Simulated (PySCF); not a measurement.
H7P3Si. Atoms are numbered in the order given.

```xyz
11

Si     0.1490     0.0484    -0.5441
P      0.3469     2.1122     0.4003
P     -2.0039    -0.6943    -0.4562
P      1.3988    -1.5011     0.5694
H      0.5210     0.1749    -1.9845
H      0.2112     1.6043     1.7300
H      1.7777     2.0899     0.4401
H     -2.5602     0.5632    -0.8490
H     -2.1280    -0.4198     0.9416
H      2.6422    -0.9654     0.1099
H      1.3241    -2.4771    -0.4735
```

Geometry optimised at B3LYP-D3(BJ)/def2-SVP. The structure was generated by enumeration, and PubChem lists no compound with its InChIKey, so it may never have been made. One conformer was computed; it need not be the lowest.

Method: PBE/def2-TZVP (PySCF).

ESP charges are fitted to the potential on shells at 1.4 to 2.0 van der Waals radii. Atomic charges (e):

| atom | ESP fit | Mulliken | meta-Löwdin |
|---|---|---|---|
| Si1 | 0.34 | 0.15 | 0.34 |
| P2 | -0.30 | -0.22 | -0.15 |
| P3 | -0.25 | -0.22 | -0.15 |
| P4 | -0.26 | -0.22 | -0.16 |
| H5 | -0.07 | 0.00 | -0.07 |
| H6 | 0.09 | 0.09 | 0.03 |
| H7 | 0.11 | 0.08 | 0.03 |
| H8 | 0.09 | 0.09 | 0.03 |
| H9 | 0.10 | 0.09 | 0.03 |
| H10 | 0.07 | 0.08 | 0.03 |
| H11 | 0.09 | 0.09 | 0.03 |

Q: Give the Mayer and Wiberg (Löwdin basis) orders of the bonds. (An estimate is asked for; the answer gives what the named calculation found.)

A: 
| bond | Mayer | Wiberg |
|---|---|---|
| Si1–P2 | 1.05 | 1.37 |
| Si1–P3 | 1.06 | 1.37 |
| Si1–P4 | 1.04 | 1.36 |
| Si1–H5 | 0.91 | 0.92 |
| P2–H6 | 0.94 | 0.97 |
| P2–H7 | 0.93 | 0.97 |
| P3–H8 | 0.94 | 0.97 |
| P3–H9 | 0.94 | 0.97 |
| P4–H10 | 0.94 | 0.97 |
| P4–H11 | 0.93 | 0.97 |
